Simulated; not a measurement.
Valence configurations of neutral uranium (all share [Rn]). Method: scalar-relativistic Kohn-Sham, PBEsol, spin-polarised, spherical densities, point nucleus; open shells are filled with parallel spins first (spin-orbit coupling, left out, can overturn this in heavy ions); computed with a radial shooting solver on a logarithmic mesh with Libxc functionals. Order these by energy: 5f3 6d1 7s1 7p1; 5f3 6d1 7s2; 5f3 6d2 7s1; 5f3 7s2 7p1; 5f2 6d1 7s2 7p1; 5f3.5 6d1 7s1.5; 5f1 6d3 7s2; 5f2 6d2 7s2; 5f4 7s2.

Answer. From the lowest, in eV above it: 5f4 7s2 0.000; 5f3 6d1 7s2 0.426; 5f3.5 6d1 7s1.5 0.623; 5f3 6d2 7s1 1.161; 5f3 7s2 7p1 2.212; 5f3 6d1 7s1 7p1 2.656; 5f2 6d2 7s2 2.745; 5f2 6d1 7s2 7p1 5.368; 5f1 6d3 7s2 7.179. NIST lists [Rn] 5f3 6d1 7s2 as the ground configuration; this level of theory puts 5f4 7s2 lower, by 0.426 eV. The energies are those of spherical high-spin densities, not of single terms. No valid solution was reached for [Rn] 5f5 6d1.

Cost: 10 timed runs behind this (1 unconverged or failed) lasted 0.36 to 4 s of wall time each (median 0.38 s), on one thread (processor not recorded).
